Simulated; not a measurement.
Fm6+, 94 electrons, occupied as [Rn] 5f8 (the NIST ground configuration). Method: scalar-relativistic Kohn-Sham, LDA (Slater exchange, VWN5 correlation), spin-polarised, spherical densities, finite nucleus; open shells are filled with parallel spins first (spin-orbit coupling, left out, can overturn this in heavy ions); Fermi nuclear charge, rms radius 5.89 fm (estimated from 0.836 A^(1/3) + 0.57 fm); computed with a radial shooting solver on a logarithmic mesh with Libxc functionals.

Radial electron density D(r) = 4 pi r^2 rho(r):

r (bohr)  D(r) (e/bohr)    spin D(r)
0.002461          88.49    -0.000147
0.003283          110.9    -0.000175
0.004378          131.6    -0.000196
0.005839          145.6    -0.000207
0.007788          148.4    -0.000220
0.01039           139.9    -0.000288
0.01385           129.8    -0.000514
0.01863           135.6     -0.00105
0.02484           165.6     -0.00189
0.03314           197.7     -0.00248
0.0442            194.0     0.000908
0.05895           164.3       0.0281
0.07862           170.2        0.155
0.1049            197.2        0.557
0.1399            161.9         1.37
0.188             126.7         2.15
0.2508            147.2         1.66
0.3345            109.6        0.161
0.4461            57.93        0.886
0.595             51.23         5.00
0.7936            37.25         7.63
1.059             21.46         5.73
1.412             11.62         2.32
1.898             3.616        0.425
2.532            0.4726       0.0281
3.377           0.01888     0.000267
4.504         0.0001613  -0.00000399

D(r) has 4 maxima, at r = 0.00719, 0.0374, 0.106, 0.255 bohr, and minima at 0.0150, 0.0659, 0.184 bohr, inside which lie 1.81, 10.70, 30.17 electrons.

Timing: the run behind this took 0.31 s (wall time) on one thread (processor not recorded).
